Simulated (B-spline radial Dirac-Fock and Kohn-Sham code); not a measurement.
Core and valence levels of U⁵³⁺

System: uranium as U⁵³⁺, [Kr] 4d3; nuclear rms radius 5.8571 fm (A = 238).

Level of theory: Dirac-Fock energy differences between relaxed states, corrected for Breit and QED terms; a radial B-spline solver. No correlation. Energies are counted from the vacuum level.

All terms are in eV, carry their sign (relaxation lowers the binding energy) and add up to the binding energy; ⟨r⟩ is the mean radius of the orbital in the initial state.

```tsv
subshell	−ε (Koopmans)	relaxation	Gaunt	retardation	QED	binding energy	⟨r⟩ (bohr)
1s	119265.8	-67.97	-534.91	52.20	-256.15	118459.0	0.014
2s	24752.1	-27.62	-66.54	5.31	-42.43	24620.9	0.056
2p1/2	23945.9	-33.05	-110.14	10.47	-3.32	23809.9	0.046
2p3/2	20110.2	-27.41	-70.43	16.52	-5.53	20023.3	0.056
3s	8339.0	-7.06	-14.55	1.25	-10.25	8308.4	0.145
3p1/2	7981.0	-8.09	-23.43	1.94	-1.12	7950.3	0.136
3p3/2	7061.7	-6.46	-14.88	3.62	-1.56	7042.4	0.154
3d3/2	6507.5	-8.62	-10.79	1.05	0.69	6489.8	0.133
3d5/2	6321.3	-7.96	-7.82	1.15	0.23	6306.9	0.138
4s	3857.7	-1.06	-4.79	0.50	-3.31	3849.0	0.294
4p1/2	3688.3	-1.20	-7.44	0.69	-0.35	3680.0	0.290
4p3/2	3389.1	-0.95	-4.77	1.28	-0.51	3384.1	0.315
4d	3116.4	-1.05	-2.71	0.48	0.12	3113.2	0.309
```

For the deepest level, K (1s), the Breit terms make up -0.407 % of the binding energy, QED -0.216 % and orbital relaxation -0.057 %.

Spin-orbit splittings: 2p 3786.5 eV, 3p 907.9 eV, 3d 182.9 eV, 4p 295.9 eV.

Going to the tabulated ground configuration of the next ion removes an electron from N4,5 (4d), computed at 3113.2 eV. NIST lists 3147 ± 5 eV as the ionisation energy of this species (theoretical), +33.81 eV from the computed value. Where a p, d or f shell is open in either ion the computed value averages over both j values and all terms, while the table refers to the lowest levels; that difference holds spin-orbit splitting (largest in heavy or highly charged ions), term energies where several electrons share open shells, and correlation, and it can reach 10 % or more.
